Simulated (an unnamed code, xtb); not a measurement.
**Ranking isomers of C2H10AlGeN**

6 gas-phase structures of C2H10AlGeN, from a drawn sample of its isomers (lower ones may exist). Each was relaxed with GFN2-xTB; where two conformers were screened, the lower at r2SCAN-D4/def2-SVP is listed:

A. `[CH3][Al]([NH2])[CH2][GeH3]`, a singlet
B. `[CH3][Al]([GeH3])[CH2]N`, a singlet
C. `[CH3][AlH][C@@H](N)[GeH3]`, a singlet
D. a singlet given by its coordinates
E. `N[CH2][AlH][CH2][GeH3]`, a singlet
F. a singlet given by its coordinates

F (Å):

```
atom    x (Å)    y (Å)    z (Å)
   C  -0.6744  -1.5694  -1.4815
   C   1.5124   0.7046  -0.0604
  Al  -0.2820  -0.1566  -0.1497
  Ge  -1.8463   0.5401   1.5889
   N   0.4951   1.6468  -0.7028
   H  -1.5894  -2.1215  -1.2338
   H   0.1369  -2.3052  -1.5235
   H  -0.8012  -1.1966  -2.5037
   H  -2.4828  -0.4443   2.5404
   H  -3.0789   1.3355   1.2012
   H  -1.2590   1.5174   2.5952
   H   2.1579   0.3405  -0.8684
   H   2.1562   1.2432   0.6403
   H   0.2033   2.3171   0.0081
   H   0.8818   2.1919  -1.4717
```

Close contacts (Å): C1–Al3 1.98, C2–Al3 1.99, C2–N5 1.53, Al3–Ge4 2.44, Al3–N5 2.04, C1–H6 1.10, C1–H7 1.10, C1–H8 1.10, C2–H12 1.10, C2–H13 1.09, Ge4–H9 1.51, Ge4–H10 1.52, Ge4–H11 1.52, N5–H14 1.02, N5–H15 1.02.

D (Å):

```xyz
15

C    -0.6653   -3.1277    0.3205
C     0.1161    0.2268    0.6471
Al    0.4415   -1.5656   -0.1911
Ge    0.3389    2.1715    0.4448
N     1.4195   -0.4071    1.1386
H    -0.5195   -3.9440   -0.3954
H    -0.4475   -3.5373    1.3125
H    -1.7353   -2.8910    0.3138
H     1.4572   -1.5674   -1.3539
H    -0.6234    0.0647    1.4473
H     1.6327   -0.2010    2.1150
H     2.1796   -0.0108    0.5848
H     1.2991    2.4933   -0.6631
H    -0.9251    2.9261    0.1848
H     0.9747    2.7717    1.6806
```

Close contacts (Å): C1–Al3 1.98, C2–Al3 2.01, C2–Ge4 1.97, C2–N5 1.53, Al3–N5 2.02, C1–H6 1.10, C1–H7 1.10, C1–H8 1.10, C2–H10 1.10, Al3–H9 1.54, Ge4–H13 1.50, Ge4–H14 1.49, Ge4–H15 1.51, N5–H11 1.02, N5–H12 1.02.

Make a reasoned guess at their ranking by r2SCAN-D4/def2-SVP single-point energy.

Calculated order at r2SCAN-D4/def2-SVP: A (0.000), F (1.161), D (1.679), B (1.740), E (2.128), C (2.213) eV.

Energies above the lowest of each column, in eV; the last columns are at B3LYP-D3(BJ)/def2-SVP geometries and were run for some of them only (a dash: not run or not comparable):

```csv
structure,GFN2-xTB,HF/STO-3G,r2SCAN-D4/def2-SVP,B3LYP-D3(BJ)/def2-SVP,CCSD(T)/def2-SVP + ΔMP2/def2-TZVPP
A,0.000,0.000,0.000,0.000,0.000
F,0.806,1.102,1.161,1.060,1.230
D,0.788,1.753,1.679,–,–
B,1.180,1.586,1.740,–,–
E,1.289,2.030,2.128,–,–
C,1.252,2.109,2.213,–,–
```

Every level run on A puts it lowest or level with the lowest. Some further structures that were screened fall inside this span and aren't listed. Flexible structures stand in one conformer each, not always the lowest. Frequencies (GFN2-xTB) were run for A, F alone. The ΔMP2 step shifts differences by up to 0.162 eV, which makes them less sure. ΔMP2 is the change of the MP2 energy from the smaller to the larger basis.

Over these structures GFN2-xTB departs from r2SCAN-D4/def2-SVP by 0.296 eV on average once a common shift is removed. The r2SCAN-D4/def2-SVP energy: about 3.6 s on a shared host (unnamed code).

Hardware used for the timed runs behind this: 2 threads of Arm Neoverse V1. The machines were shared with other jobs. The unnamed code was a development build.
